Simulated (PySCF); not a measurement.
PySCF was given this input:
```python
from pyscf import gto, scf, dft

mol = gto.Mole()
mol.atom = '''
    C    -1.082671   -0.021148   -0.031958
    Cl    0.640655    0.012514    0.018911
    H    -1.428599   -0.674423   -0.850335
    H    -1.486111   -0.405169    0.919851
    H    -1.480403    0.993740   -0.199249
'''
mol.basis = 'def2-svp'
mol.charge = 1
mol.spin = 1
mol.verbose = 3
mol.build()

mf = dft.UKS(mol)
mf.xc = 'b97m_v'
mf.kernel()
```

Problem. What is the computed number of basis functions (B97M-V/def2-SVP (PySCF))?

Solution. 47

Problem. What is the nuclear repulsion energy at this geometry?

Solution. 52.3227 Eh

Neither value depends on the functional or on the state on which the SCF converges: the first follows from the atoms and the basis set, the second from the nuclear charges and positions.
